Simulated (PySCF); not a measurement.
Level of theory: PBE-D3(BJ)/def2-TZVP // BP86-D3(BJ)/def2-SVP (PySCF 2.14.0). Isolated molecules, 0 K electronic values unless said otherwise. One relaxed conformer stands for a flexible species; it need not be the lowest. 

Reference species: [Mo(CO)5(H2S)] (neutral, multiplicity 1).

```json
{
  "HOMO–LUMO gap": "2.81 eV",
  "HOMO": "-5.79 eV"
}
```

Changed species: [Mo(CO)5(N2)] (L = N2; the reference has L = H2S).

**Question.** Predict the effect on the HOMO–LUMO gap and HOMO.

**Answer.** the HOMO–LUMO gap increases by 0.39 eV, to 3.20 eV; the HOMO falls by 0.54 eV, to -6.33 eV.
